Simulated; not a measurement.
Problem. Name a neutral molecule of C, Cl, N, Si and H with size of the dipole moment (PBE/def2-TZVPP) between 0.80 and 1.10 D and size of the dipole moment (ωB97M-V/def2-TZVPP) between 1.05 and 1.35 D (PBE0-D4/def2-TZVP geometry).

Solution. `C=N[SiH](C)Cl` (1.06 D, 1.07 D); `C=N[SiH]([SiH3])Cl` (1.02 D, 1.13 D). Other molecules can fit too; these were computed, each in one conformer that needn't be the lowest.

Wall-clock times of runs on species here: PBE0-D4/def2-TZVP relaxation (2 runs), 23 to 38 s each. They ran on 4 threads of Arm Neoverse V1 or Arm Neoverse V2. Shared hosts; development build.
